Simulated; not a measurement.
The lawrencium ion Lr57+, 46 electrons, occupied as [Kr] 4d10. All-electron calculation, non-relativistic Kohn-Sham, TPSS, spin-polarised, spherical densities, point nucleus; meta-GGA in the generalised Kohn-Sham scheme; relativity is left out, which matters for an element this heavy. Program: a radial shooting solver on a logarithmic mesh with Libxc functionals.

Normalised radial functions P(r) = r R(r), r in bohr:

r,4s,4p
0.001267,0.2208,0.0093
0.001429,0.2447,0.0118
0.001611,0.2705,0.0148
0.001816,0.2983,0.0186
0.002048,0.3279,0.0234
0.002309,0.3592,0.0294
0.002603,0.3919,0.0368
0.002935,0.4256,0.0459
0.003309,0.4598,0.0573
0.003731,0.4936,0.0712
0.004207,0.5261,0.0883
0.004743,0.5559,0.1091
0.005348,0.5816,0.1344
0.006029,0.6010,0.1647
0.006798,0.6120,0.2010
0.007665,0.6120,0.2440
0.008573,0.5994,0.2907
0.009666,0.5695,0.3483
0.0109,0.5196,0.4139
0.01229,0.4470,0.4874
0.01385,0.3493,0.5678
0.01562,0.2253,0.6532
0.01761,0.0758,0.7405
0.01986,-0.0964,0.8252
0.02239,-0.2851,0.9007
0.02525,-0.4805,0.9587
0.02846,-0.6685,0.9889
0.03209,-0.8309,0.9799
0.03618,-0.9461,0.9194
0.0408,-0.9911,0.7967
0.046,-0.9445,0.6041
0.05186,-0.7907,0.3405
0.05801,-0.5462,0.0374
0.06541,-0.1865,-0.3296
0.07375,0.2439,-0.7074
0.08315,0.6925,-1.0493
0.09375,1.0884,-1.2989
0.1057,1.3512,-1.3986
0.1192,1.4068,-1.3014
0.1344,1.2068,-0.9848
0.1515,0.7477,-0.4637
0.1708,0.0811,0.2040
0.1926,-0.6873,0.9213
0.2172,-1.4175,1.5688
0.2448,-1.9695,2.0326
0.2761,-2.2430,2.2357
0.3113,-2.2083,2.1614
0.3509,-1.9172,1.8614
0.3925,-1.5065,1.4613
0.4426,-1.0323,1.0061
0.499,-0.6216,0.6118
0.5626,-0.3260,0.3255
0.6344,-0.1468,0.1494
0.7153,-0.0558,0.0581
0.8064,-0.0176,0.0189
0.9093,-0.0045,0.0050

4s: eigenvalue -4132.0 eV, 3 radial nodes at r = 0.0186, 0.0690, 0.173 bohr, <r> = 0.292 bohr, 90 % of the charge inside 0.411 bohr. 4p: eigenvalue -3982.2 eV, 2 radial nodes at r = 0.0588, 0.165 bohr, <r> = 0.288 bohr, 90 % of the charge inside 0.409 bohr.

Time and hardware: the calculation behind this took 0.15 s (wall time) on one thread (processor not recorded).
